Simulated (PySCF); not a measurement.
Compound: [RuCp(CO)2(NH3)]+, C7H8NO2Ru (charge +1 and singlet state).
Structure used (PBE0-D3(BJ)/def2-SVP), in Å, numbered top down from 1:
```
atom  x, y, z in Å
Ru1    0.060    0.209   -0.402
C2     0.813    1.101    1.465
C3     1.348   -0.229    1.380
C4     0.270   -1.142    1.377
C5    -0.954   -0.392    1.497
C6    -0.608    0.981    1.580
H7     1.387    2.025    1.525
H8     2.405   -0.488    1.312
H9     0.355   -2.228    1.329
H10   -1.960   -0.803    1.576
H11   -1.308    1.810    1.690
C12    1.559    0.423   -1.530
O13    2.503    0.580   -2.145
C14   -0.845    1.598   -1.300
O15   -1.383    2.478   -1.783
N16   -0.807   -1.279   -1.699
H17   -1.780   -1.469   -1.458
H18   -0.310   -2.169   -1.644
H19   -0.805   -1.013   -2.686
```

Theory: PBE0-D3(BJ)/def2-SVP geometry optimisation, gas phase, def2 core potentials past Kr (PySCF).

(1) Which atoms are bound to Ru1, and at what distances?

(2) List the angles at Ru1, the widest 15.

(3) Describe the arrangement about Ru1 in numbers.

(4) What are the other bond lengths?

(5) Give some angles away from the centre.

(6) What are the rotational constants (commonest isotopes, rigid rotor)?

Results:

(1) 8 atoms: C14 1.885 Å, C12 1.888 Å, N16 2.156 Å, C2 2.202 Å, C6 2.230 Å, C5 2.235 Å, C3 2.243 Å, C4 2.244 Å. The nearest atom not counted as bound is H17, at 2.70 Å (others tie with it).

(2) 
| angle | degrees | distance of the outer atoms (Å) |
| --- | --- | --- |
| C2–Ru1–N16 | 158.0 | 4.28 |
| C5–Ru1–C12 | 153.9 | 4.02 |
| C4–Ru1–C14 | 150.0 | 3.99 |
| C3–Ru1–C14 | 143.0 | 3.92 |
| C6–Ru1–C12 | 136.9 | 3.83 |
| C6–Ru1–N16 | 130.8 | 3.99 |
| C3–Ru1–N16 | 125.0 | 3.90 |
| C4–Ru1–C12 | 117.9 | 3.54 |
| C5–Ru1–C14 | 112.6 | 3.43 |
| C2–Ru1–C14 | 105.6 | 3.26 |
| C2–Ru1–C12 | 100.9 | 3.16 |
| C5–Ru1–N16 | 98.2 | 3.32 |
| C4–Ru1–N16 | 95.7 | 3.26 |
| C3–Ru1–C12 | 92.3 | 2.99 |
| C12–Ru1–N16 | 92.1 | 2.92 |

(3) Angles from 36.7° to 158.0°. Some of the bound atoms are bonded to each other. The Ru–C distances aren't all alike: 1.885 to 2.244 Å.

(4) C2–C3, C2–C6 1.433 Å; C3–C4, C5–C6 1.416 Å; C4–C5 1.441 Å; C12–O13, C14–O15 1.138 Å. (A selection.)

(5) Ru1–C2–C3 72.7°, Ru1–C2–C6 72.2°, C3–C2–C6 107.3°, Ru1–C3–C2 69.6°, C2–C6–C5 108.6°, Ru1–C12–O13 175.9°.

(6) A = 1199, B = 920.1, C = 797.2 MHz: an asymmetric top.

Point group: near Cs, missed by 0.25 Å at most; the miss may be what the optimiser left on a soft mode. Charge +1, singlet. Whether it is a minimum is left open (no frequencies).

The PBE0-D3(BJ)/def2-SVP geometry optimisation behind this (19 atoms in its input) needed 10 min of wall time on one thread of Arm Neoverse V1, with a peak memory of 1.1 GiB. The host was shared, so the time is rough.
